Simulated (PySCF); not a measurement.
C3H4ClF, SMILES C(/Cl)(=C\F)C. Heavy atoms are numbered as in [CH3:1]/[C:2]([Cl:3])=[CH:4]\[F:5]. Hydrogens are named by the atom that carries them.

Geometry: PBE0-D3(BJ)/def2-SVP.

All values below come from PySCF with PBE/def2-TZVP.

Atomic charges (e), one atom of each kind:

```json
[
 {"atom": "C1 (CH3)", "meta-Löwdin": "-0.35", "Mulliken": "-0.34", "Löwdin": "-0.30", "IAO": "-0.44"},
 {"atom": "C2", "meta-Löwdin": "-0.03", "Mulliken": "0.06", "Löwdin": "-0.52", "IAO": "-0.06"},
 {"atom": "Cl3", "meta-Löwdin": "-0.04", "Mulliken": "-0.11", "Löwdin": "0.40", "IAO": "-0.02"},
 {"atom": "C4 (CH)", "meta-Löwdin": "0.12", "Mulliken": "0.02", "Löwdin": "-0.33", "IAO": "0.10"},
 {"atom": "F5", "meta-Löwdin": "-0.23", "Mulliken": "-0.16", "Löwdin": "0.20", "IAO": "-0.24"},
 {"atom": "H on C1", "meta-Löwdin": "0.14", "Mulliken": "0.14", "Löwdin": "0.14", "IAO": "0.17"},
 {"atom": "H on C4", "meta-Löwdin": "0.13", "Mulliken": "0.12", "Löwdin": "0.13", "IAO": "0.16"}
]
```

### Question
Give the Mayer and Wiberg (Löwdin basis) orders of the bonds. (An estimate is asked for; the answer gives what the named calculation found.)

### Answer

| bond | Mayer | Wiberg |
|---|---|---|
| C1–C2 | 0.98 | 1.32 |
| C2–Cl3 | 1.03 | 1.65 |
| C2–C4 | 1.80 | 1.99 |
| C4–F5 | 1.09 | 1.78 |
